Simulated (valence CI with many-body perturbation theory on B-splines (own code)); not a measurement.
Questions on Mc LXXV

Method: relativistic CI+MBPT: five valence electrons over a frozen Dirac-Fock core [Kr], radial functions for each j: 7 s, 7 p, 8 d, 6 f, 4 g, 1 h, with the one-electron correlation potential Σ1, the two-electron term Σ2, the three-electron term Σ3, Breit, model QED; selected CI, second order for the rest, scaled by the run's own slope (own B-spline code, finite nucleus).

No measured spectrum was set against this ion. As an estimate, large intervals hold to a few tenths of a per cent, small ones and those within an open d or f shell to about a per cent. The list stops below the first excitations out of the core. Only levels of the ground parity were solved; by the run's estimate the other parity begins above the list, which can be wrong where configurations are misplaced. The start configuration was taken from a lighter ion of the sequence.

Levels are named by their leading jj configuration (3d3/2^4 stands for four electrons in 3d with j = 3/2), which in mixed levels can hold well under half, so a name can repeat and another be missing.

Rates and lifetimes use the calculated energies. Strong lines usually hold to 10 to 20 %, long lifetimes can be off by a factor of two.

Problem. What is the ground level?

Solution. (4d3/2^4 4d5/2) J=5/2, composition 29 % 4d5 2D + 21 % 4d5 2F + 21 % 4d5 4P, g = 1.206.

Problem. How well does LS coupling describe the low levels?

Solution. Among the lowest 10 levels the leading LS term, summed over configurations, holds 40 % on average. For single configurations the figures are 40 % in LS and 99 % in jj coupling. Terms mix most in the J = 5/2 level at 1364600 cm⁻¹, where the leading one holds 27 %.

Problem. What is the ionisation energy?

Solution. 5747.3 eV.

Cost: the run behind this took 77 s of wall time on one thread of Arm Neoverse V1. The host was shared with other jobs, which can slow a run.
